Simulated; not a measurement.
MnCl tetracyanoporphyrin (C₂₄H₈ClMnN₈), relaxed as a triplet with UKS r2SCAN-D4/def2-SVP, starting from the r2SCAN-D4/def2-SVP geometry of the neutral quintet. Force threshold 0.03 eV/Å.

Single mean-field runs in def2-SVP are fitted with def2-universal-jkfit. The charge 0 triplet is spin-contaminated (final ⟨S²⟩ up to 2.27, 2.00 for a pure state). At r2SCAN-D4/def2-SVP a quintet of charge 0 lies 0.70 eV below the triplet, each at its own geometry.

Start:

```xyz
42

N    -0.147   -5.910    1.186
C    -0.115   -4.766    0.967
C    -0.072   -3.362    0.705
C     1.105   -2.841    0.148
C     2.265   -3.633   -0.164
C     3.191   -2.777   -0.686
C     2.584   -1.472   -0.687
N     1.316   -1.521   -0.164
C     3.222   -0.312   -1.153
C     4.548   -0.448   -1.665
N     5.633   -0.558   -2.077
C     2.653    0.971   -1.155
C     3.330    2.149   -1.629
C     2.458    3.187   -1.471
C     1.259    2.629   -0.902
N     1.395    1.279   -0.701
C     0.118    3.383   -0.590
C     0.154    4.784   -0.867
N     0.186    5.928   -1.088
C    -1.057    2.863   -0.027
C    -2.214    3.657    0.294
C    -3.139    2.800    0.817
C    -2.536    1.494    0.808
N    -1.261    1.547    0.303
C    -3.176    0.333    1.269
C    -4.508    0.466    1.766
N    -5.593    0.575    2.177
C    -2.604   -0.948    1.277
C    -3.278   -2.124    1.762
C    -2.406   -3.163    1.604
C    -1.211   -2.607    1.024
N    -1.340   -1.254    0.841
H     2.347   -4.707    0.003
H     4.197   -2.993   -1.042
H     4.344    2.163   -2.028
H     2.599    4.239   -1.712
H    -2.292    4.732    0.135
H    -4.142    3.018    1.180
H    -4.288   -2.137    2.170
H    -2.544   -4.214    1.853
Mn   -0.079   -0.036   -0.200
Cl   -0.904   -0.412   -2.279
```

| step | energy (eV) | largest force component (eV/Å) | SCF passes |
| --- | --- | --- | --- |
| 1 | -80726.2913 | 1.061 | 101 |
| 2 | -80726.3663 | 0.395 | 55 |
| 3 | -80726.3762 | 0.075 | 48 |
| 4 | -80726.3770 | 0.032 | 44 |
| 5 | -80726.3773 | 0.009 | 36 |

Force components are those of the run's own axes.

End:

Cartesian coordinates in Å:
```
N -0.1558 -5.9023 1.1598
C -0.1208 -4.7566 0.9479
C -0.0751 -3.3512 0.6941
C 1.1020 -2.8289 0.1408
C 2.2573 -3.6278 -0.1724
C 3.1872 -2.7730 -0.6887
C 2.5840 -1.4668 -0.6823
N 1.3125 -1.5041 -0.1609
C 3.2259 -0.3110 -1.1472
C 4.5523 -0.4468 -1.6599
N 5.6365 -0.5570 -2.0737
C 2.6527 0.9678 -1.1491
C 3.3261 2.1442 -1.6315
C 2.4494 3.1785 -1.4778
C 1.2555 2.6160 -0.9039
N 1.3905 1.2642 -0.6920
C 0.1141 3.3690 -0.5958
C 0.1475 4.7688 -0.8806
N 0.1767 5.9117 -1.1080
C -1.0577 2.8491 -0.0291
C -2.2125 3.6482 0.2853
C -3.1376 2.7957 0.8138
C -2.5322 1.4904 0.8129
N -1.2539 1.5308 0.3086
C -3.1750 0.3343 1.2756
C -4.5086 0.4667 1.7700
N -5.5950 0.5755 2.1785
C -2.6007 -0.9440 1.2804
C -3.2759 -2.1213 1.7581
C -2.4040 -3.1577 1.5922
C -1.2110 -2.5957 1.0163
N -1.3319 -1.2374 0.8401
H 2.3335 -4.7024 -0.0115
H 4.1929 -2.9929 -1.0449
H 4.3386 2.1619 -2.0328
H 2.5855 4.2306 -1.7248
H -2.2908 4.7218 0.1189
H -4.1412 3.0165 1.1752
H -4.2861 -2.1380 2.1651
H -2.5421 -4.2107 1.8342
Mn -0.0634 -0.0289 -0.1599
Cl -0.8493 -0.3871 -2.1410
```

By distances, no bond broke or formed. The bond that changes most is Mn41–Cl42, from 2.27 to 2.16 Å (atoms count from 1).

No frequencies were taken in this run, so the end may be a saddle point.

Run time 68 s (2 threads of AMD EPYC 7R13 on a shared host and a share (18 GiB) of an NVIDIA H100 80GB HBM3), peak host memory 1.2 GiB.
